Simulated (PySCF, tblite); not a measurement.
Isomers of C6H4F3N3. Computed with GFN2-xTB (tblite): harmonic, unscaled wavenumbers at the GFN2-xTB geometry, gas phase. The method is semi-empirical: single wavenumbers can be off by several per cent or more. One conformer each.

Electronic energies: PBE0/pcSseg-1 single points on the GFN2-xTB geometries (PySCF, gas phase).

```
               SMILES  electronic energy, lowest = 0 (kJ/mol)
  C=Cc1cnnnc1C(F)(F)F                                     0.0
C#CCn1cc(C(F)(F)F)nn1                                    30.1
C#CCn1ncc(C(F)(F)F)n1                                    12.3
```

**Question.** How do GFN2-xTB zero-point energies change the relative energies?

**Answer.** 
```csv
SMILES,ZPE (kJ/mol),of it from modes above 1550 cm⁻¹,electronic (kJ/mol),"with ZPE, lowest = 0 (kJ/mol)",lowest mode (cm⁻¹),rings
C=Cc1cnnnc1C(F)(F)F,253.4,84.1,0.0,0.0,44,1
C#CCn1ncc(C(F)(F)F)n1,256.0,88.8,12.3,14.9,15,1
C#CCn1cc(C(F)(F)F)nn1,254.8,88.5,30.1,31.5,13,1
```

The zero-point energies span 2.6 kJ/mol, from `C=Cc1cnnnc1C(F)(F)F` to `C#CCn1ncc(C(F)(F)F)n1`. The order is unchanged.

**Question.** And how do the electronic energies of GFN2-xTB itself compare?

**Answer.** `C=Cc1cnnnc1C(F)(F)F` 35.6; `C#CCn1ncc(C(F)(F)F)n1` 0.0; `C#CCn1cc(C(F)(F)F)nn1` 18.3 kJ/mol, lowest = 0. Against the energies above, taken from the same isomer `C=Cc1cnnnc1C(F)(F)F`, the largest difference is 47.9 kJ/mol.

Wall-clock times with 16 atoms in the input, where recorded: PBE0/pcSseg-1 NMR shielding in PySCF (3 runs), 42 s to 2.6 min each. They ran on one thread of Arm Neoverse V1 (where recorded). Each time covers all that its run computed. Some hosts were shared with other jobs.
